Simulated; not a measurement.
Reactions of `[Cl][GaH2]`.

Calculated with an electronic-structure code (gas phase, PBE0-D4/def2-TZVP geometries, no zero-point term in ΔE). CCSD(T)/CBS adds triple-zeta CCSD(T) − MP2 to the extrapolated MP2 energy (def2 sets, frozen cores). This one scheme is used for every species. Open shells (•) are unrestricted, without spin–orbit coupling. For Ga outer-core shells are correlated without core-valence functions, which leaves a few kJ/mol of doubt a bond. Scalar relativity is left out up to krypton. One conformer a species, not always the lowest. Close contacts that the SMILES don't draw, and that count in the energies: Ga···O 2.21 Å in `OB[NH][GaH2]`.

Order these by ΔE at CCSD(T)/CBS, lowest first. (Estimate.)
A. `[Cl][GaH2]` + `NBO` → `OB[NH][GaH2]` + HCl
B. `[Cl][GaH2]` + `F[C](F)F`• → `[Cl][GaH]`• + trifluoromethane
C. `[Cl][GaH2]` + `B1CN1` → `[GaH2][N]1BC1` + HCl
D. `[Cl][GaH2]` + dimethylamine → `C[N](C)[GaH2]` + HCl
E. `[Cl][GaH2]` + `[OH][AlH2]` → `[AlH2][O][GaH2]` + HCl
F. `[Cl][GaH2]` + H₂S → `[SH][GaH2]` + HCl
G. `[Cl][GaH2]` + `C#C[SiH](F)OC` → `C#[C][GaH][Cl]` + `CO[SiH2]F`
H. `[Cl][GaH2]` + `N#C[SiH3]` → `N#C[SiH2][GaH2]` + HCl

B (-120.3 kJ/mol), G (+4.4 kJ/mol), F (+24.6 kJ/mol), E (+47.3 kJ/mol), C (+58.2 kJ/mol), D (+67.9 kJ/mol), A (+87.7 kJ/mol), H (+111.8 kJ/mol).

Largest T1 diagnostic: 0.015, for `[AlH2][O][GaH2]`.

Wall-clock times of runs on species here (2 to 12 atoms): PBE0-D4/def2-TZVP relaxation (20 runs), 0.6 s to 2.6 min each; PBE0-D4/def2-TZVP vibrational analysis (20 runs), 1.5 s to 3.2 min each. They ran on 2 to 4 threads of various Arm Neoverse and Intel Xeon processors (where recorded). Some hosts were shared with other jobs. The program was a development build.
